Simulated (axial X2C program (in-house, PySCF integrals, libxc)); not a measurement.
## Estimating the spin–orbit splitting of the π levels of BAt

Computed with an in-house all-electron X2C program for linear molecules (integrals from PySCF). Spin-free means the one-electron spin-free X2C Hamiltonian; two-component (2c) means X2C with spin–orbit coupling and atomic mean-field two-electron Coulomb and Gaunt terms, so the difference of the two also holds small scalar two-electron terms. Basis: At dyall-cv3z [12s14p10d5f1g], B dyall-v3z [7s6p2d1f] (cores contracted in-house); Gaussian nuclei, density fitting, unrestricted open shells. Masses: At 209.987 u, B 11.009 u.

Hartree–Fock at 2.254 Å, closed shell. Valence p splittings ε(p3/2) − ε(p1/2) of spherical Dirac–Hartree–Fock atoms with fractionally filled p shells: At 6p 3.442 eV.

```tsv
filled π level (eV), spin-free	At p share	B p share
-10.35	0.88	0.09
```

Q: In first order a p shell splits by 3ζ/2 and a π orbital by ζ. Estimate the splitting of each π level from the shares.

A: level -10.35 eV: (2/3) × (0.88 × 3.442) = 2.02 eV.

The two-component Hartree–Fock calculation gives:

```json
{"ε(ω = 1/2) (eV)": "-11.972", "σ share of it": "0.23", "ε(ω = 3/2) (eV)": "-9.384", "splitting (eV)": "2.59", "estimate (eV)": "2.02"}
```

The estimate leaves out the mixing of π1/2 with σ1/2 levels, which pushes the ω = 1/2 spinor up or down, the d and f parts of the orbital, small shares of the strongly split outer-core p shell of a metal, the Gaunt term (absent from the atomic values), and the change of the atomic p orbitals with charge; Löwdin shares depend on the basis.

Run times: 3 timed runs behind this (inputs of 2 atoms) took 2.5 to 33 s of wall time each, on one thread of AMD EPYC 7B13 (Zen 3). The hosts were shared with other jobs, which can slow a run.
